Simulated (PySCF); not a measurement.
# EPR parameters of C7H8Cl

C₇H₈Cl (doublet state).
Atom-mapped SMILES: `[CH3:1][C:2]1=[CH:3][CH2:4][CH:5][CH:6]=[C:7]1[Cl:8]` (hydrogens: H9, H10, H11 on C1; H12 on C3; H13, H14 on C4; H15 on C5; H16 on C6)

Method: PySCF 2.14.0, UKS B3LYP, pcH-1 on C Cl H, non-relativistic, mean-field spin-orbit, GIAO. Isolated species at its GFN2-xTB geometry, gas phase. The geometry wasn't refined by DFT: couplings that depend on bond lengths, twists or pyramidal angles can differ widely from those at the functional's own minimum. The SCF solution wasn't tested for stability. ⟨S²⟩ is 0.783 where a pure state has 0.75.

| Item | Value |
| --- | --- |
| g1, g2, g3 | 2.00181, 2.00529, 2.00552 |
| g_iso | 2.00421 |
| Form of g | close to axial: the two nearest values differ by 6 % of g3 − g1 |
| ⟨S²⟩ | 0.7828 (exact 0.7500) |
| α and β electrons | 34, 33 |
| HOMO–LUMO gap, α and β orbitals | 4.30, 4.77 eV |
| Total energy | -731.73439 Eh |

Hyperfine couplings atom by atom, in 10⁻⁴ cm⁻¹; T1 to T3 are the principal values of the dipolar part; ρ(0) is the spin density at the nucleus (1 × 10⁻⁴ cm⁻¹ = 2.998 MHz):

| atom | isotope | a_iso | of which spin–orbit | T1 | T2 | T3 | Mulliken spin population | ρ(0) (bohr⁻³) |
| --- | --- | --- | --- | --- | --- | --- | --- | --- |
| C1 | 13C | 1.4 | 0.0 | -0.3 | 0.0 | 0.3 | 0.01 | 0.0038 |
| C2 | 13C | -12.2 | 0.0 | -7.7 | 3.4 | 4.3 | -0.19 | -0.0326 |
| C3 | 13C | 11.7 | 0.0 | -10.9 | -10.2 | 21.0 | 0.41 | 0.0314 |
| C4 | 13C | -10.6 | 0.0 | -0.5 | -0.1 | 0.6 | -0.08 | -0.0283 |
| C5 | 13C | 11.9 | 0.0 | -10.9 | -10.2 | 21.1 | 0.41 | 0.0318 |
| C6 | 13C | -12.2 | 0.0 | -7.7 | 3.3 | 4.4 | -0.20 | -0.0325 |
| C7 | 13C | 20.3 | 0.1 | -15.8 | -15.1 | 30.9 | 0.52 | 0.0537 |
| Cl8 | 35Cl | 1.1 | 0.0 | -6.1 | -3.7 | 9.8 | 0.05 | 0.0079 |
| H9 | 1H | -4.6 | 0.0 | -0.6 | -0.3 | 0.8 | -0.01 | -0.0031 |
| H10 | 1H | -0.6 | 0.0 | -0.5 | -0.4 | 0.9 | 0.00 | -0.0004 |
| H11 | 1H | -4.6 | 0.0 | -0.6 | -0.3 | 0.8 | -0.01 | -0.0031 |
| H12 | 1H | -8.9 | 0.0 | -5.1 | -0.3 | 5.5 | -0.02 | -0.0060 |
| H13 | 1H | 48.6 | 0.0 | -1.3 | -0.2 | 1.5 | 0.06 | 0.0326 |
| H14 | 1H | 48.6 | 0.0 | -1.3 | -0.2 | 1.5 | 0.06 | 0.0326 |
| H15 | 1H | -9.0 | 0.0 | -5.1 | -0.4 | 5.5 | -0.02 | -0.0060 |
| H16 | 1H | 3.2 | 0.0 | -1.3 | -0.4 | 1.7 | 0.01 | 0.0022 |

Largest spin populations (Mulliken): C7 (+0.52), C3 (+0.41), C5 (+0.41) and C6 (-0.20). Three atoms exceed +0.15. The positive populations add up to 1.52 and the negative ones to -0.52, together 2S = 1. The angles at C7 add up to 360.0°, so it is planar.

C5, the radical centre as drawn in `CC1=CC[CH]C=C1Cl`, holds a spin population of +0.41 out of 1.

Axes: g2 points within 11° of the C7–Cl8 bond.

Under fast tumbling the dipolar parts average out, and these isotropic splittings remain: 2 × 1H (H13/H14, I = 1/2, 3 lines) with 5.20 mT, 1 × 1H (H15, I = 1/2, 2 lines) with 0.96 mT, 1 × 1H (H12, I = 1/2, 2 lines) with 0.95 mT, 1 × 1H (H16, I = 1/2, 2 lines) with 0.35 mT, 3 × 1H (H9/H10/H11, I = 1/2, 4 lines) with 0.34 mT and 1 × 35Cl (Cl8, I = 3/2, 4 lines) with 0.12 mT.

Class means assume fast exchange of nuclei equivalent by connectivity; if that motion is slow, each nucleus keeps its own coupling. The three 1H nuclei of mean -9.7 MHz run from -13.7 to -1.7 MHz in the frozen geometry.

Main isotope only: 35Cl (natural samples also hold 24 % 37Cl, magnetic too, which adds its own pattern).

The 13C coupling of C7 (60.7 MHz) shows only in satellite lines or after enrichment, since that isotope makes up about 1.07 % of natural carbon.

Examples of negative spin density at the nucleus (bohr⁻³): C2 (-0.0326), C6 (-0.0325) and C4 (-0.0283).

Time: 1.8 min of wall time (grids of density and orbitals included); peak memory 0.96 GiB. Hardware: an Arm Neoverse V2 with one thread, shared host with 32 logical CPUs at a one-minute load of 29.
